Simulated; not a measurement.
A geometry optimisation was started from the structure below. [H5O4Si]+ (intended: SMILES O[Si](O)(O)[OH2+]), positions of Si2 and O3 exchanged.

```xyz
10

O      0.5450    -0.4142     1.5966
Si     0.2115    -1.2296    -1.0241
O      0.3197    -0.0735     0.0653
O      0.9285     1.3355    -0.3379
O     -1.4442     0.3746    -0.0872
H      0.3440    -1.2215     2.0690
H      0.9023    -1.7739    -1.3922
H      1.7697     1.7102    -0.0836
H     -1.6605     1.3108     0.0313
H     -1.9160    -0.0183    -0.8372
```
Charge +1, spin multiplicity 1.

**Question.** What does the optimisation end at, by PBE0/def2-TZVP, restricted?

**Answer.** After 24 energy evaluations the energy has fallen by 313.4 kcal/mol and it rearranges. Against the start: Newly counted as bonds: O1–O3 (1.58 → 1.40 Å), Si2–O5 (2.49 → 1.92 Å), O3–O4 (1.59 → 1.41 Å). The end point (C1): minimum.

Final geometry:
```xyz
10

O      1.1180    -0.5986     1.7933
Si    -0.2522    -1.3692    -0.7330
O      0.9825    -0.2707     0.4441
O      1.0308     1.1245     0.2710
O     -1.5761     0.0244    -0.7254
H      0.2814    -0.3055     2.1978
H      0.4264    -0.6170    -1.8487
H      1.9900     1.2920     0.2318
H     -1.5322     0.8384    -1.2480
H     -2.4687    -0.1182    -0.3829
```

Another start of this set ends 256.0 kcal/mol lower at this level (the intended structure, SMILES O[Si](O)(O)[OH2+]; C1). Bonds are judged by distance (1.2 times the sum of covalent radii, 1.32 for bridging hydrogen, 1.5 where pieces are held stiffly; atoms across a flat four-ring of two O, N, S or halogen bridges, and doubly bridged s-block atoms, are not joined).
